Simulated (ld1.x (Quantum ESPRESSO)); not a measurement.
Scattering properties, TM semilocal potential for iodine (I)

ld1.x (Quantum ESPRESSO) 7.5 input, shortened:

```
&input
   title='I', zed=53., rel=1, dft='PZ', iswitch=3,
   config='[Kr] 4d10 5s2 5p5'
 /
 &inputp
   pseudotype=1, tm=.true., lloc=2,
   nlcc=.true., rcore=1.00
 /
3
4S  1  0   2.00   0.00  1.10  1.10  0.0
4P  2  1   6.00   0.00  1.40  1.40  0.0
4D  3  2  10.00   0.00  1.45  1.45  0.0
 &test
   configts(1)='4s2 4p6 4d10 5s2 5p5'
 /
```

Occupied shells without a wave of their own: 5p, 5s. They enter only through the test configuration that unscreens the potential, and ld1.x also counts them in the model core charge.

The phase is arctan(r·u′/u) with u = r·R(r), unwrapped; energies in Ry, scanned from -15 to 5 Ry. A pole is an energy at which the radial function vanishes at the test radius. The pseudo phase is shifted by a multiple of π to meet the all-electron one at the reference energy, and phase errors are pseudo minus all-electron; the curves can meet again beyond the range given. Levels narrower than the energy grid can be missing from the lists of poles.

Problem. For each channel, where are the poles, and over which energies does the pseudopotential scatter like the atom?

Solution.

```tsv
channel	radius (bohr)	reference energy (Ry)	poles, all-electron	poles, pseudo	unbroken range about the reference energy with phases within 0.05 rad	phase error 1 Ry above the reference energy (rad)
s	1.61	-13.24	-13.08	-13.08, 3.98	below -4.2	-0.001
p	1.61	-9.36	-9.05	-9.05	below -1.9	-0.002
d	1.61	-3.70	-2.93	-2.92	below 3.1	+0.002
```

The potential misses its own reference levels by up to 3.8 eV, so it is not fit for use. ld1.x takes every shell without a wave as core, so the model core holds the 5p, 5s electrons as well and exchange and correlation see them twice. This cancels in the reference configuration, but the file is broken for other ones, and its errors say nothing about a proper core correction.

Phases in the p channel:

```csv
E (Ry),all-electron,pseudo
-15.00,1.382,1.381
-14.04,1.371,1.370
-13.08,1.356,1.355
-12.12,1.334,1.333
-11.16,1.294,1.292
-10.20,1.148,1.145
-9.24,-1.468,-1.468
-8.28,-1.705,-1.707
-7.32,-1.761,-1.764
-6.36,-1.797,-1.801
-5.40,-1.831,-1.837
-4.44,-1.869,-1.879
-3.48,-1.917,-1.935
-2.52,-1.983,-2.015
-1.56,-2.084,-2.148
-0.60,-2.258,-2.405
0.36,-2.598,-2.960
1.32,-3.234,-3.740
2.28,-3.878,-4.196
3.24,-4.225,-4.409
4.20,-4.402,-4.525
```

Time and hardware: the calculation behind this took 12 s of wall time on one thread (processor not recorded).
